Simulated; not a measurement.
An input meant for arachno-B4H10 (B₄H₁₀) (charge 0, singlet; atoms displaced at random, 0.03 Å in each coordinate).

```yaml
crystal:
  periodic: [false, false, false]
  atoms:
    - {symbol: B, position_ang: [0.157652, 0.907483, 1.047878]}
    - {symbol: B, position_ang: [-0.501846, -0.673425, 0.517260]}
    - {symbol: B, position_ang: [-0.500259, -0.360047, -1.313770]}
    - {symbol: B, position_ang: [0.973567, -0.166180, -0.181825]}
    - {symbol: H, position_ang: [0.666897, 0.926764, 2.180805]}
    - {symbol: H, position_ang: [-0.503320, -1.749492, 1.102483]}
    - {symbol: H, position_ang: [-0.428677, -1.333672, -2.015513]}
    - {symbol: H, position_ang: [1.923860, -0.895383, -0.057627]}
    - {symbol: H, position_ang: [-1.029721, 0.224304, 1.275211]}
    - {symbol: H, position_ang: [1.236611, 1.010119, 0.146407]}
    - {symbol: H, position_ang: [-1.458986, -0.638059, -0.254996]}
    - {symbol: H, position_ang: [0.818646, 0.177305, -1.368521]}
    - {symbol: H, position_ang: [-0.396114, 1.962190, 0.697700]}
    - {symbol: H, position_ang: [-1.114715, 0.597927, -1.730432]}
basis:
  gaussian: {orbitals: cc-pVDZ, final_grid: {core_spheres: 1, valence_spheres: 1, degree: 5}}
hamiltonian: {xc: {name: r2SCAN}}
scf: {lower_state_search: off}
output: {forces: true}
```

```sh
$ dft run in.yaml --threads 4 --pin off --events-out ev --progress --plain --max-ram 3916MiB
```

It prints (some lines left out):

```
Functional definition: r2SCAN
1196 factors; their error is unknown
mean field evaluation 1: about -2860.3575 eV, gradient 3.8e1 eV
mean field evaluation 2: about -2857.9604 eV, gradient 4.8e1 eV
mean field evaluation 4: about -2865.1937 eV, gradient 1.2e0 eV
mean field evaluation 8: about -2822.7278 eV, gradient 3.9e0 eV
mean field evaluation 16: about -2822.7939 eV, gradient 5.2e-3 eV
mean field -2822.79386123 eV, -103.7357610418 hartree, gradient 9.8e-6 eV, S^2 0.000000; 0 other end points of the search recorded, 0 dependent functions left out
reference -2822.79394644 eV, -103.7357641734 hartree; 15, 15 occupied and 91, 91 virtual orbitals, 1196 factors
Total energy: -2822.79394644 eV, -103.7357641734 hartree
Atom 0 at     0.157652     0.907483     1.047878 Å, force     1.157428    -7.324839    -3.453753 eV/Å
Atom 1 at    -0.501846    -0.673425     0.517260 Å, force     7.000734     6.898601    -4.726070 eV/Å
Atom 2 at    -0.500259    -0.360047    -1.313770 Å, force     3.788906    -1.436600     6.694219 eV/Å
Atom 3 at     0.973567    -0.166180    -0.181825 Å, force    -9.649863     0.186983     2.863651 eV/Å
Atom 4 at     0.666897     0.926764     2.180805 Å, force    -1.088193     0.369684    -2.416300 eV/Å
Atom 5 at    -0.503320    -1.749492     1.102483 Å, force    -0.010788     2.893950    -1.377820 eV/Å
Atom 6 at    -0.428677    -1.333672    -2.015513 Å, force    -0.410044     2.266149     1.263187 eV/Å
Atom 7 at     1.923860    -0.895383    -0.057627 Å, force    -3.086920     1.629449     0.032076 eV/Å
Atom 8 at    -1.029721     0.224304     1.275211 Å, force     1.399430    -1.527715     0.444928 eV/Å
Atom 9 at     1.236611     1.010119     0.146407 Å, force     0.184749    -1.111202     0.810169 eV/Å
Atom 10 at    -1.458986    -0.638059    -0.254996 Å, force     0.843108    -1.469235    -0.713171 eV/Å
Atom 11 at     0.818646     0.177305    -1.368521 Å, force     0.023730    -1.259669     0.519028 eV/Å
Atom 12 at    -0.396114     1.962190     0.697700 Å, force     0.123194     0.365837     0.759706 eV/Å
Atom 13 at    -1.114715     0.597927    -1.730432 Å, force    -0.275470    -0.481392    -0.699850 eV/Å
Dipole moment:     0.049047    -0.012564    -0.021080 e Å
Checks for a lower state left out: stability, starts, cluster_reference, orbital_swaps, neighbouring_geometries, increment
```

In this input the integration grid is far too coarse. The calculation finished and met its thresholds. The result belongs to that input, not to the species as meant.

The calculation behind this (14 atoms in its input) needed 1.1 s on 4 threads of Arm Neoverse V2. The host was shared with other jobs. The program was a development build.
